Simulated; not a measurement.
All-electron atom: Np53+ in [Kr] 4d4. Method: scalar-relativistic Kohn-Sham, PBE, spin-polarised, spherical densities, finite nucleus; open shells are filled with parallel spins first (spin-orbit coupling, left out, can overturn this in heavy ions); Fermi nuclear charge, rms radius 5.7436 fm; computed with a radial shooting solver on a logarithmic mesh with Libxc functionals.

Radial electron density D(r) = 4 pi r^2 rho(r):

r (bohr),D(r) (e/bohr),spin D(r)
0.001151,27.91,-0.000534
0.001475,37.83,-0.000715
0.001905,50.83,-0.000943
0.002442,66.11,-0.00120
0.003154,84.14,-0.00148
0.004042,102.4,-0.00172
0.005221,119.5,-0.00185
0.006744,131.4,-0.00165
0.008642,134.8,-0.000578
0.01116,129.8,0.00354
0.01431,121.3,0.0174
0.01848,119.5,0.0651
0.02368,133.9,0.207
0.03059,162.3,0.608
0.0392,181.7,1.52
0.05063,171.2,3.33
0.06541,144.0,5.80
0.08382,142.9,7.27
0.1083,165.1,5.30
0.1387,148.2,0.888
0.1792,88.33,1.48
0.2297,61.77,10.9
0.2967,60.60,17.5
0.3802,34.98,11.4
0.4911,8.033,2.94
0.6344,0.6177,0.265
0.8129,0.01437,0.00738

D(r) has 4 maxima, at r = 0.00844, 0.0411, 0.115, 0.270 bohr, and minima at 0.0169, 0.0743, 0.235 bohr, inside which lie 1.83, 10.81, 29.48 electrons.

Timing: the calculation behind this took 0.17 s (wall time) on one thread (processor not recorded).
